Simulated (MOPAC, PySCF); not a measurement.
Precursor series Zn Cl-N(CH3)2. Isolated molecules, 0 K electronic values unless said otherwise. One relaxed conformer stands for each flexible species; it need not be the lowest.

Quantity: redistribution energy (mixed species minus the weighted end members), in kJ/mol. Semi-empirical values (MOPAC) are differences of heats of formation.

Level 1: B3LYP-D3(BJ)/def2-TZVP // TPSS-D3(BJ)/def2-SVP (PySCF)
Level 2: PBE-D3(BJ)/def2-TZVP // TPSS-D3(BJ)/def2-SVP (PySCF)
Level 3: HF/6-31G* (LANL2DZ on Zn) // TPSS-D3(BJ)/def2-SVP (PySCF)
Level 4: AM1 // TPSS-D3(BJ)/def2-SVP (MOPAC)

```csv
species,level 1,level 2,level 3,level 4
1 of 2 Cl replaced by N(CH3)2: [Zn(Cl)(N(CH3)2)],-2.01,-1.83,-2.96,-2.11
```
